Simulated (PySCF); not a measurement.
Compound: C₄H₁₀AsN.
Numbering: `[CH3:1][C@@H:2]1[C@H:3]([NH2:4])[C@@H:5]1[AsH2:6]` (hydrogens: H7, H8, H9 on C1; H10 on C2; H11 on C3; H12, H13 on N4; H14 on C5; H15, H16 on As6)

Structure used (GFN2-xTB), in Å, numbered top down from 1:
```xyz
16
C4H10AsN angstrom
C     -0.638    1.735    0.062
C     -0.251    0.632   -0.889
C     -0.558   -0.800   -0.570
N     -1.079   -1.094    0.740
C      0.866   -0.319   -0.560
As     1.633   -0.262    1.245
H     -0.662    1.352    1.082
H     -1.622    2.129   -0.188
H      0.085    2.550    0.007
H     -0.353    0.905   -1.936
H     -0.907   -1.430   -1.393
H     -0.926   -2.074    0.959
H     -2.079   -0.919    0.786
H      1.514   -0.626   -1.375
H      3.042   -0.034    0.754
H      1.928   -1.736    1.263
```

The closed-shell ground state was solved at several levels (PySCF, density fitting, gas phase). The calculation is non-relativistic and has no spin–orbit coupling, an omission that weighs most on arsenic.

| level | basis functions | HOMO (eV) | LUMO (eV) | gap (eV) | dipole (D) |
| --- | --- | --- | --- | --- | --- |
| PBE0/pcSseg-1 | 176 | -6.59 | 0.97 | 7.56 | 2.34 |
| PBE0/def2-SVPD | 218 | -6.62 | 0.45 | 7.07 | 2.25 |

Q: What might B3LYP/pcJ-1 (pcSseg-1 on As) (276 basis functions) give for the same quantities?

A: HOMO -6.37 eV, LUMO 0.69 eV, gap 7.06 eV, dipole 2.33 D.

Q: How far do the dipole and the HOMO energy spread over the levels?

A: The dipole runs from 2.25 to 2.34 D (mean 2.31 D) and the HOMO from -6.62 to -6.37 eV.

One conformer stands for the species.

Timing: 3 timed runs behind this (inputs of 16 atoms) needed 48 s to 2.6 min of wall time each, on one thread of Arm Neoverse N1. For example: PBE0/pcSseg-1 NMR shielding, 48 s; TDDFT PBE0/def2-SVPD, 77 s. Each time covers all that its run computed. The hosts were shared, so the times are rough.
